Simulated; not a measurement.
Reactions of C2H9BOSi, SMILES `COB(C)[SiH3]`.

Isolated molecules relaxed with PBE0-D4/def2-TZVP; ΔE leaves out vibrations. CCSD(T)/CBS adds triple-zeta CCSD(T) − MP2 to the extrapolated MP2 energy (def2 sets, frozen cores). This one scheme is used for every species. DFT in def2-TZVPP. For Se outer-core shells are correlated without core-valence functions, which leaves a few kJ/mol of doubt a bond. Scalar relativity is left out up to krypton. One conformer a species, not always the lowest. Close contacts that the SMILES don't draw, and that count in the energies: Cl···B 2.32 Å in `CB([SiH3])CCl`.

```tsv
reaction	r2SCAN-D4 (kJ/mol)	PBE-D4 (kJ/mol)	CCSD/CBS(def2) (kJ/mol)	B2PLYP (kJ/mol)
`COB(C)[SiH3]` + `[OH][Zn][O][SiH3]` → `[SiH3][O][Zn][O][SiH3]` + `CBOC`	-124	-102	-138	-138
`COB(C)[SiH3]` + NH₃ → `CB(N)[SiH3]` + CH₃OH	5	3	4	3
`COB(C)[SiH3]` + CH₃OH → `COB(C)OC` + SiH₄	-159	-142	-161	-164
`COB(C)[SiH3]` + H₂Se → `COB(C)[SeH]` + SiH₄	-94	-84	-97	-96
`COB(C)[SiH3]` + `C[SiH2]O` → `C[SiH2]O[SiH3]` + `CBOC`	-126	-106	-137	-139
`COB(C)[SiH3]` + `CCl` → `CB([SiH3])CCl` + CH₃OH	135	131	136	142
`COB(C)[SiH3]` + H₂ → `COB[SiH3]` + CH₄	-17	-16	-26	-30
`COB(C)[SiH3]` + H–F → `COB(C)F` + SiH₄	-174	-155	-171	-181
```

(1) Give the CCSD(T)/CBS values in the same order. (Estimate.)

Largest T1 diagnostic: 0.016, for `[OH][Zn][O][SiH3]`.

## Answers

(1) The calculation gave: -132, 5, -159, -97, -132, 133, -22, -166 kJ/mol.

Wall times of runs on species here (2 to 15 atoms): PBE-D4/def2-TZVPP single point (20 runs), 0.1 to 7.5 s each on 2 to 4 threads, plus one NVIDIA H100 GPU for 2 of the runs; PBE0-D4/def2-TZVP vibrational analysis (17 runs), 0.15 s to 6.1 min each on 2 to 4 threads, plus one NVIDIA H100 GPU for one of the runs. They ran on various AMD EPYC, Arm Neoverse and Intel Xeon processors (where recorded). Some hosts and some GPUs were shared, and the program was a development build.
